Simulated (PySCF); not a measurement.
PySCF input (MN15/def2-TZVPD):

```python
from pyscf import gto, scf, dft

mol = gto.M(
    atom='''
    Ba   -0.00000000   -0.00000000   -0.60464707
    Cl    0.00000000    0.00000000    1.99177858
    ''',
    basis='def2-tzvpd',
    ecp='def2-tzvp',
    charge=1,
    spin=0,
    verbose=4,
)

mf = dft.RKS(mol, xc='mn15').density_fit(auxbasis='def2-universal-jkfit')
mf.grids.level = 4
mf.conv_tol = 1e-9
mf.max_cycle = 100
mf.max_memory = 1500
mf.kernel()
if not mf.converged:
    mf = mf.newton()
    mf.kernel(mf.make_rdm1())
mf.analyze()
```

End of the output:

```
Extra cycle  E= -485.464331638277  delta_E= -3.41e-13  |g|= 1.97e-06  |ddm|= 5.53e-06
converged SCF energy = -485.464331638277
**** SCF Summaries ****
Total Energy =                        -485.464331638277031
Nuclear Repulsion Energy =              34.647680304806727
One-electron Energy =                 -743.281989116484510
Two-electron Energy =                  223.169977173400753
Two-electron Coulomb Energy =          254.927996077015763
DFT Exchange-Correlation Energy =      -31.758018903615010
HOMO-LUMO gap [eV] =                     7.663008373248916
**** MO energy ****
MO #1   energy= -100.425994243877  occ= 2
MO #2   energy= -9.25016411087546  occ= 2
MO #3   energy= -7.26254397010493  occ= 2
MO #4   energy= -7.26254397010476  occ= 2
MO #5   energy= -7.26244284857382  occ= 2
MO #6   energy= -1.58582894860217  occ= 2
MO #7   energy= -1.00263114568716  occ= 2
MO #8   energy= -0.97631931554063  occ= 2
MO #9   energy= -0.976319315540421 occ= 2
MO #10  energy= -0.893257276747615 occ= 2
MO #11  energy= -0.483153636169501 occ= 2
MO #12  energy= -0.47502935624252  occ= 2
MO #13  energy= -0.475029356242493 occ= 2
MO #14  energy= -0.19341899036048  occ= 0
MO #15  energy= -0.172611666140562 occ= 0
MO #16  energy= -0.172611602415654 occ= 0
MO #17  energy= -0.160201503100459 occ= 0
MO #18  energy= -0.160201503100366 occ= 0
MO #19  energy= -0.140943454951185 occ= 0
MO #20  energy= -0.0955994911818777 occ= 0
MO #21  energy= -0.095599491181817 occ= 0
MO #22  energy= -0.0601819733180277 occ= 0
MO #23  energy= -0.0458452201664343 occ= 0
MO #24  energy= -0.026338241148496 occ= 0
MO #25  energy= -0.0263382411483227 occ= 0
MO #26  energy= -0.0151955573733976 occ= 0
MO #27  energy= -0.00444265143867199 occ= 0
MO #28  energy= -0.00443109236685513 occ= 0
MO #29  energy= 0.000200007417806639 occ= 0
MO #30  energy= 0.000200007417884945 occ= 0
MO #31  energy= 0.0243575411864694 occ= 0
MO #32  energy= 0.0358026167529008 occ= 0
MO #33  energy= 0.0444027347927408 occ= 0
MO #34  energy= 0.0444027347928294 occ= 0
MO #35  energy= 0.111793969090751  occ= 0
MO #36  energy= 0.111794763378451  occ= 0
MO #37  energy= 0.14339737798767   occ= 0
MO #38  energy= 0.170446760502454  occ= 0
MO #39  energy= 0.170446760502789  occ= 0
MO #40  energy= 0.197367496511652  occ= 0
MO #41  energy= 0.384910058525901  occ= 0
MO #42  energy= 0.395494980466885  occ= 0
MO #43  energy= 0.395494980467026  occ= 0
MO #44  energy= 0.432261705088498  occ= 0
MO #45  energy= 0.432265349642806  occ= 0
MO #46  energy= 0.451884300166192  occ= 0
MO #47  energy= 0.459535016801774  occ= 0
MO #48  energy= 0.459535016801915  occ= 0
MO #49  energy= 0.515046761367623  occ= 0
MO #50  energy= 0.540615887879096  occ= 0
MO #51  energy= 0.540617264137038  occ= 0
MO #52  energy= 0.563853735072371  occ= 0
MO #53  energy= 0.563853735072707  occ= 0
MO #54  energy= 0.629104851115437  occ= 0
MO #55  energy= 0.68908800877193   occ= 0
MO #56  energy= 0.689088008772111  occ= 0
MO #57  energy= 0.700699332214537  occ= 0
MO #58  energy= 0.700701275533821  occ= 0
MO #59  energy= 0.736097919671682  occ= 0
MO #60  energy= 0.736097919671807  occ= 0
MO #61  energy= 0.752402710462455  occ= 0
MO #62  energy= 0.998799496168043  occ= 0
MO #63  energy= 1.80867302594619   occ= 0
MO #64  energy= 1.80873241832623   occ= 0
MO #65  energy= 1.83422192954841   occ= 0
MO #66  energy= 1.83422192954869   occ= 0
MO #67  energy= 1.89599730722215   occ= 0
MO #68  energy= 1.96635018791601   occ= 0
MO #69  energy= 1.96635549091737   occ= 0
MO #70  energy= 1.97133214236801   occ= 0
MO #71  energy= 1.97133214236827   occ= 0
MO #72  energy= 1.97418175859816   occ= 0
MO #73  energy= 1.97418175859821   occ= 0
MO #74  energy= 2.04707877889759   occ= 0
MO #75  energy= 2.17682016724065   occ= 0
MO #76  energy= 2.17682016724083   occ= 0
MO #77  energy= 2.23288847355887   occ= 0
MO #78  energy= 5.32884969496026   occ= 0
MO #79  energy= 5.32884969496062   occ= 0
MO #80  energy= 10.0769358341347   occ= 0
MO #81  energy= 10.2522042627671   occ= 0
MO #82  energy= 10.2522042627674   occ= 0
MO #83  energy= 10.354249824397    occ= 0
MO #84  energy= 24.3178000706712   occ= 0
MO #85  energy= 25.8216720918847   occ= 0
MO #86  energy= 256.623122889231   occ= 0
 ** Mulliken pop on meta-lowdin orthogonal AOs  **
 ** Mulliken pop  **
pop of  0 Ba 5s           1.87540
pop of  0 Ba 6s           0.06517
pop of  0 Ba 7s           0.00899
pop of  0 Ba 8s           0.03166
pop of  0 Ba 9s           0.00240
pop of  0 Ba 10s          0.04261
pop of  0 Ba 5px          0.00674
pop of  0 Ba 5py          0.00674
pop of  0 Ba 5pz          0.12643
pop of  0 Ba 6px          0.78626
pop of  0 Ba 6py          0.78541
pop of  0 Ba 6pz          0.79028
pop of  0 Ba 7px          1.14060
pop of  0 Ba 7py          1.14113
pop of  0 Ba 7pz          1.02603
pop of  0 Ba 8px          0.00014
pop of  0 Ba 8py          0.00015
pop of  0 Ba 8pz          0.00186
pop of  0 Ba 5dxy         0.00285
pop of  0 Ba 5dyz         0.00102
pop of  0 Ba 5dz^2        0.00000
pop of  0 Ba 5dxz         0.00000
pop of  0 Ba 5dx2-y2      0.00674
pop of  0 Ba 6dxy         0.05231
pop of  0 Ba 6dyz         0.01937
pop of  0 Ba 6dz^2        0.00000
pop of  0 Ba 6dxz         0.00000
pop of  0 Ba 6dx2-y2      0.03358
pop of  0 Ba 7dxy         0.05305
pop of  0 Ba 7dyz         0.02528
pop of  0 Ba 7dz^2        0.00000
pop of  0 Ba 7dxz         0.00000
pop of  0 Ba 7dx2-y2      0.00416
pop of  0 Ba 4f-3         0.00000
pop of  0 Ba 4f-2         0.00000
pop of  0 Ba 4f-1         0.00075
pop of  0 Ba 4f+0         0.00167
pop of  0 Ba 4f+1         0.00077
pop of  0 Ba 4f+2         0.00000
pop of  0 Ba 4f+3         0.00000
pop of  1 Cl 1s           1.99994
pop of  1 Cl 2s           1.99856
pop of  1 Cl 3s           1.95377
pop of  1 Cl 4s           0.04519
pop of  1 Cl 5s           0.01500
pop of  1 Cl 6s           0.00440
pop of  1 Cl 2px          1.99985
pop of  1 Cl 2py          1.99985
pop of  1 Cl 2pz          1.99973
pop of  1 Cl 3px          1.94089
pop of  1 Cl 3py          1.94089
pop of  1 Cl 3pz          1.76880
pop of  1 Cl 4px          0.01351
pop of  1 Cl 4py          0.01440
pop of  1 Cl 4pz          0.04612
pop of  1 Cl 5px          0.00427
pop of  1 Cl 5py          0.00471
pop of  1 Cl 5pz          0.00576
pop of  1 Cl 6px          0.00172
pop of  1 Cl 6py          0.00190
pop of  1 Cl 6pz          0.01854
pop of  1 Cl 7px          0.00043
pop of  1 Cl 7py          0.00048
pop of  1 Cl 7pz          0.01030
pop of  1 Cl 3dxy         0.00000
pop of  1 Cl 3dyz         0.01073
pop of  1 Cl 3dz^2        0.01900
pop of  1 Cl 3dxz         0.01054
pop of  1 Cl 3dx2-y2      0.00000
pop of  1 Cl 4dxy         0.00000
pop of  1 Cl 4dyz         0.01943
pop of  1 Cl 4dz^2        0.02212
pop of  1 Cl 4dxz         0.01950
pop of  1 Cl 4dx2-y2      0.00000
pop of  1 Cl 5dxy         0.00000
pop of  1 Cl 5dyz         0.02862
pop of  1 Cl 5dz^2        0.01077
pop of  1 Cl 5dxz         0.02879
pop of  1 Cl 5dx2-y2      0.00000
pop of  1 Cl 4f-3         0.00000
pop of  1 Cl 4f-2         0.00000
pop of  1 Cl 4f-1         0.00033
pop of  1 Cl 4f+0         0.00131
pop of  1 Cl 4f+1         0.00034
pop of  1 Cl 4f+2         0.00000
pop of  1 Cl 4f+3         0.00000
 ** Mulliken atomic charges  **
charge of    0Ba =      1.96045
charge of    1Cl =     -0.96045

WARN: System has nonzero charge 1; the dipole moment is origin-dependent.
Location of origin: [0. 0. 0.]

Dipole moment(X, Y, Z, Debye):  0.00000, -0.00000, -8.99726
```
